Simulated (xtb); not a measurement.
xtb input:

```bash
xtb mol.xyz --gfn 1 --sp --chrg 0 --uhf 3
```
mol.xyz:
```
1

Sb     0.00000000     0.00000000     0.00000000
```

Problem. Which total energy does the run end on?

Solution. -2.34862 Eh (GFN1-xTB).
